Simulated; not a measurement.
Results of a calculation; reference values are marked as such.
Ionisation ladder of zirconium, from Zr I to Zr XXII. Each ion is in the ground configuration listed by NIST, and IE = E(next ion) - E(this ion). Code: a radial shooting solver on a logarithmic mesh with Libxc functionals. Model: scalar-relativistic Kohn-Sham, r2SCAN, spin-polarised, spherical densities, finite nucleus; open shells are filled with parallel spins first (spin-orbit coupling, left out, can overturn this in heavy ions); meta-GGA in the generalised Kohn-Sham scheme; Fermi nuclear charge, rms radius 4.2694 fm.

species       configuration  E (hartree)  IE, Delta-SCF (eV)  <r> HOMO (bohr)  IE, NIST (eV)       kind  error (eV)
Zr I           [Kr] 4d2 5s2  -3599.06041               6.123             3.96          6.634       exp.      -0.511
Zr II          [Kr] 4d2 5s1  -3598.83538              13.339             2.14         13.130       exp.      +0.209
Zr III             [Kr] 4d2  -3598.34518              22.920             1.98         23.170  semi-emp.      -0.250
Zr IV              [Kr] 4d1  -3597.50290              33.882             1.82         34.418       exp.      -0.536
Zr V                   [Kr]  -3596.25774              81.263             1.31          80.35  semi-emp.      +0.915
Zr VI     [Ar] 3d10 4s2 4p5  -3593.27137              96.917             1.28          96.38  semi-emp.      +0.537
Zr VII    [Ar] 3d10 4s2 4p4  -3589.70972              112.55             1.25            112     theory        +0.5
Zr VIII   [Ar] 3d10 4s2 4p3  -3585.57368              135.74             1.21          133.7  semi-emp.        +2.0
Zr IX     [Ar] 3d10 4s2 4p2  -3580.58518              153.35             1.19            153     theory        +0.3
Zr X      [Ar] 3d10 4s2 4p1  -3574.94968              170.78             1.16         172.02  semi-emp.        -1.2
Zr XI         [Ar] 3d10 4s2  -3568.67353              214.85             1.08          214.9  semi-emp.        -0.1
Zr XII        [Ar] 3d10 4s1  -3560.77799              236.97             1.06         236.25       exp.        +0.7
Zr XIII           [Ar] 3d10  -3552.06966              429.07            0.440            426     theory        +3.1
Zr XIV             [Ar] 3d9  -3536.30164              475.38            0.431            470     theory        +5.4
Zr XV              [Ar] 3d8  -3518.83187              523.03            0.423            520     theory        +3.0
Zr XVI             [Ar] 3d7  -3499.61102              571.90            0.415            573     theory        -1.1
Zr XVII            [Ar] 3d6  -3478.59401              621.83            0.407            622     theory        -0.2
Zr XVIII           [Ar] 3d5  -3455.74228              693.95            0.395            690     theory        +4.0
Zr XIX             [Ar] 3d4  -3430.24009              748.76            0.388            745     theory        +3.8
Zr XX              [Ar] 3d3  -3402.72352              804.78            0.382            803     theory        +1.8
Zr XXI             [Ar] 3d2  -3373.14857              861.89            0.376            863     theory        -1.1
Zr XXII            [Ar] 3d1  -3341.47472              919.95            0.370            922     theory        -2.1

Reference values: NIST Atomic Spectra Database (exp. = measured, semi-emp. = semi-empirical, theory = theoretical value adopted there). Errors are taken from the NIST values before rounding. The ionisation energy per charge of the ion left behind rises most, in proportion, at Zr V ([Kr]), from 8.471 to 16.253 eV. Against the entries that are not theoretical the mean signed error is -0.6 % and the largest -7.7 %. Open shells are spherical and high-spin; term and fine-structure splittings are not resolved.

Run times: 23 timed runs behind this needed 0.1 to 0.21 s of wall time each (median 0.14 s), on one thread (processor not recorded).
